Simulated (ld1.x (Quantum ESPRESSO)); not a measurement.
# Ni (Z = 28) RRKJ: all-electron and pseudo phase curves

* Element: nickel
* Generator: ld1.x (Quantum ESPRESSO) 7.5
* Type: norm-conserving RRKJ (Kleinman–Bylander form)
* Functional: PBE
* Relativity: scalar-relativistic
* Frozen core: [Ne]
* Valence charge: 18
* Reference configuration: 3s2 3p6 3d8 4s1.75 4p0.25
* Partial waves: 3p (bound): rc 0.65 bohr; 3d (bound): rc 1.60 bohr; 3s (bound): rc 0.75 bohr
* Local potential: the s channel
* Core correction: Bessel-smoothed model core inside 0.50 bohr
* rho0: 0.02

Occupied shells without a wave of their own: 4p, 4s. They enter only through the test configuration that unscreens the potential, and ld1.x also counts them in the model core charge.

The phase is arctan(r·u′/u) with u = r·R(r), unwrapped; energies in Ry, scanned from -10 to 5 Ry. A pole is an energy at which the radial function vanishes at the test radius. The pseudo phase is shifted by a multiple of π to meet the all-electron one at the reference energy, and phase errors are pseudo minus all-electron; the curves can meet again beyond the range given. Levels narrower than the energy grid can be missing from the lists of poles.

Task: For each channel, where are the poles, and over which energies does the pseudopotential scatter like the atom?

Result:

```tsv
channel	radius (bohr)	reference energy (Ry)	poles, all-electron	poles, pseudo	unbroken range about the reference energy with phases within 0.05 rad	phase error 1 Ry above the reference energy (rad)
s	1.75	-8.20	-8.09	-8.09	the whole range	-0.000
p	1.75	-5.29	-5.09	-5.09	the whole range	-0.000
d	1.75	-0.69	-0.14	-0.13	below 2.0	+0.011
```

ld1.x takes every shell without a wave as core, so the model core holds the 4p, 4s electrons as well and exchange and correlation see them twice. This cancels in the reference configuration, but the file is broken for other ones, and its errors say nothing about a proper core correction.

Phases in the s channel:

```
E (Ry)  all-electron  pseudo
-10.00         1.352   1.352
 -9.76         1.345   1.345
 -9.52         1.336   1.336
 -9.28         1.323   1.323
 -9.04         1.304   1.304
 -8.80         1.270   1.270
 -8.56         1.178   1.178
 -8.32         0.082   0.076
 -8.08        -1.579  -1.579
 -7.84        -1.688  -1.688
 -7.60        -1.727  -1.727
 -7.36        -1.748  -1.748
 -7.12        -1.762  -1.762
 -6.88        -1.774  -1.774
 -6.64        -1.783  -1.783
 -6.40        -1.792  -1.792
 -6.16        -1.800  -1.800
 -5.92        -1.808  -1.809
 -5.68        -1.817  -1.817
 -5.44        -1.825  -1.825
 -5.20        -1.833  -1.833
 -4.96        -1.842  -1.842
 -4.72        -1.851  -1.852
 -4.48        -1.861  -1.862
 -4.24        -1.872  -1.873
 -4.00        -1.884  -1.884
 -3.76        -1.896  -1.897
 -3.52        -1.910  -1.910
 -3.28        -1.925  -1.926
 -3.04        -1.942  -1.942
 -2.80        -1.960  -1.961
 -2.56        -1.981  -1.982
 -2.32        -2.005  -2.007
 -2.08        -2.032  -2.034
 -1.84        -2.064  -2.067
 -1.60        -2.101  -2.104
 -1.36        -2.145  -2.149
 -1.12        -2.197  -2.203
 -0.88        -2.262  -2.269
 -0.64        -2.341  -2.351
 -0.40        -2.441  -2.454
 -0.16        -2.566  -2.584
  0.08        -2.723  -2.747
  0.32        -2.915  -2.946
  0.56        -3.137  -3.174
  0.80        -3.371  -3.412
  1.04        -3.595  -3.634
  1.28        -3.789  -3.824
  1.52        -3.949  -3.979
  1.76        -4.076  -4.102
  2.00        -4.177  -4.199
  2.24        -4.258  -4.277
  2.48        -4.324  -4.340
  2.72        -4.378  -4.392
  2.96        -4.423  -4.436
  3.20        -4.460  -4.473
  3.44        -4.493  -4.504
  3.68        -4.521  -4.531
  3.92        -4.546  -4.555
  4.16        -4.567  -4.577
  4.40        -4.587  -4.596
  4.64        -4.604  -4.613
  4.88        -4.620  -4.629
```

The run behind this took 1.6 s (wall time) on one thread (processor not recorded).
